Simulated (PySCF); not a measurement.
Start geometry of `[SiH3]S[SiH2]C([SiH3])[SiH3]` from GFN2-xTB (Å):
```
atom  x, y, z in Å
Si1    3.564   -1.361    0.060
S2     2.033   -0.015    0.791
Si3    0.225   -0.746   -0.159
C4    -1.107    0.476    0.245
Si5   -2.821   -0.238   -0.310
Si6   -0.809    2.231   -0.438
H7     3.216   -2.701    0.448
H8     4.769   -0.845    0.689
H9     3.594   -1.220   -1.378
H10    0.508   -0.846   -1.575
H11    0.008   -2.089    0.395
H12   -1.171    0.575    1.344
H13   -3.074   -1.516    0.339
H14   -2.839   -0.427   -1.742
H15   -3.902    0.671    0.080
H16   -1.933    3.105   -0.064
H17    0.428    2.792    0.120
H18   -0.717    2.164   -1.891
```

Task: What comes out of this run: PBE0-D3(BJ)/def2-SVP geometry optimisation, gas phase in PySCF 2.14.0?

Result: 
```
atom  x, y, z in Å
Si1    3.038   -0.715    0.010
S2     1.681    0.407    1.244
Si3   -0.158   -0.508    0.568
C4    -1.517    0.779    0.572
Si5   -3.052    0.136   -0.320
Si6   -0.936    2.417   -0.179
H7     2.827   -2.183    0.189
H8     4.411   -0.344    0.455
H9     2.858   -0.376   -1.432
H10    0.060   -1.012   -0.825
H11   -0.509   -1.663    1.445
H12   -1.800    0.970    1.624
H13   -3.317   -1.294    0.039
H14   -2.841    0.216   -1.798
H15   -4.246    0.955    0.046
H16   -2.131    3.236   -0.563
H17   -0.115    3.196    0.791
H18   -0.142    2.144   -1.415
```

The energy falls by 27.8 kJ/mol over 23 energy and gradient evaluations, the largest force component goes from 0.0234 to 4.0e-04 Eh/bohr, and the atoms move by 0.550 Å rms after alignment. The bond that changes most is Si1–H7 (SiH3 silicon to Si–H hydrogen), which lengthens by 0.056 Å. Bonds longer at the end by more than 0.005 Å: 12 of 17; shorter: 4. Among the angles that change most is Si1–S2–Si3, from 103.4° to 97.9°. Among the dihedrals that turn most is Si1–S2–Si3–C4, from -173° to -146°. Rotational constants go from 2303, 549.1, 470.7 to 2184, 597.1, 522.8 MHz. The orientation of the end geometry is arbitrary; only internal coordinates are fixed.

The run used 164 basis functions and 141 SCF cycles in all. Time: 5.6 min; peak memory 0.71 GiB. Hardware: an Arm Neoverse V1 with one thread, shared host with 32 logical CPUs at a one-minute load of 19.

No PBE0-D3(BJ)/def2-SVP frequencies stand behind this structure, so it isn't proved a minimum. The numbers are those of one conformer.
